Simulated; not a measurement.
Input (SVWN5/def2-TZVP):

Input:
```yaml
crystal:
  periodic: [false, false, false]
  atoms:
    - {symbol: Cs, position_ang: [-0.00000000, -0.00000000, -2.36930431]}
    - {symbol: Cs, position_ang: [0.00000000, 0.00000000, 2.36930431]}
basis:
  gaussian:
    orbitals: def2-TZVP
hamiltonian:
  xc: {name: SVWN5}
relax: {f_tol: 0.003, max_steps: 100}
```

Output:

```
Functional definition: SVWN5
integrals: 0.02 GiB planned
636 factors; their error is unknown
mean field: 0.13 GiB planned
mean field evaluation 1: about -1092.7093 eV, gradient 6.5e0 eV
mean field evaluation 2: about -1092.4697 eV, gradient 1.1e1 eV
mean field evaluation 4: about -1092.9558 eV, gradient 6.5e-2 eV
mean field evaluation 8: about -1092.9504 eV, gradient 1.7e-3 eV
mean field evaluation 16: about -1090.9588 eV, gradient 7.1e0 eV
mean field -1092.95041021 eV, -40.1651867468 hartree, gradient 1.3e-5 eV, S^2 0.000000; 0 other end points of the search recorded, 0 dependent functions left out
the calculation of the forces begins
reference -1092.95044312 eV, -40.1651879563 hartree; 9, 9 occupied and 49, 49 virtual orbitals, 636 factors
relax step   1: F+E_penalty+E_count = -1092.95041021 eV  Δ(F+E_penalty+E_count) = +0.000e0 eV  max|allowed force component| = 7.797e-2 eV/Å  Δτ_max = 0.0000 Å  (32 SCF iters, accepted)
these checks for a lower state are left out or cut short: starts, cluster_reference, orbital_swaps, neighbouring_geometries, increment
integrals: 0.02 GiB planned
636 factors; their error is unknown
mean field: 0.13 GiB planned
mean field -1092.95127695 eV, -40.1652185990 hartree, gradient 2.5e-5 eV, S^2 0.000000; 0 other end points of the search recorded, 0 dependent functions left out
the calculation of the forces begins
reference -1092.95130981 eV, -40.1652198065 hartree; 9, 9 occupied and 49, 49 virtual orbitals, 636 factors
relax step   2: F+E_penalty+E_count = -1092.95127695 eV  Δ(F+E_penalty+E_count) = -8.667e-4 eV  max|allowed force component| = 7.398e-2 eV/Å  Δτ_max = 0.0057 Å  (27 SCF iters, accepted)
these checks for a lower state are left out or cut short: starts, cluster_reference, orbital_swaps, neighbouring_geometries, increment
integrals: 0.02 GiB planned
636 factors; their error is unknown
mean field: 0.13 GiB planned
mean field -1092.95813963 eV, -40.1654707978 hartree, gradient 3.1e-5 eV, S^2 0.000000; 0 other end points of the search recorded, 0 dependent functions left out
the calculation of the forces begins
reference -1092.95817149 eV, -40.1654719686 hartree; 9, 9 occupied and 49, 49 virtual orbitals, 636 factors
relax step   3: F+E_penalty+E_count = -1092.95813963 eV  Δ(F+E_penalty+E_count) = -6.863e-3 eV  max|allowed force component| = 1.358e-2 eV/Å  Δτ_max = 0.1058 Å  (27 SCF iters, accepted)
these checks for a lower state are left out or cut short: starts, cluster_reference, orbital_swaps, neighbouring_geometries, increment
integrals: 0.02 GiB planned
636 factors; their error is unknown
mean field: 0.13 GiB planned
mean field evaluation 32: about -1092.9637 eV, gradient 6.2e-1 eV
mean field -1092.95833150 eV, -40.1654778490 hartree, gradient 1.0e-5 eV, S^2 0.000000; 0 other end points of the search recorded, 0 dependent functions left out
the calculation of the forces begins
reference -1092.95836352 eV, -40.1654790254 hartree; 9, 9 occupied and 49, 49 virtual orbitals, 636 factors
relax step   4: F+E_penalty+E_count = -1092.95833150 eV  Δ(F+E_penalty+E_count) = -1.919e-4 eV  max|allowed force component| = 1.774e-3 eV/Å  Δτ_max = 0.0164 Å  (28 SCF iters, accepted)
integrals: 0.02 GiB planned
636 factors; their error is unknown
mean field: 0.13 GiB planned
mean field -1092.95833150 eV, -40.1654778490 hartree, gradient 1.0e-5 eV, S^2 0.000000; 1 other end points of the search recorded, 0 dependent functions left out
the calculation of the forces begins
reference -1092.95836352 eV, -40.1654790254 hartree; 9, 9 occupied and 49, 49 virtual orbitals, 636 factors
Total energy: -1092.95836352 eV, -40.1654790254 hartree
Atom 0 at     0.000000    -0.000000    -2.274166 Å, force     0.000000     0.000000     0.001774 eV/Å
Atom 1 at    -0.000000     0.000000     2.274166 Å, force    -0.000000    -0.000000    -0.001774 eV/Å
Dipole moment:     0.000000     0.000000     0.000000 e Å
```
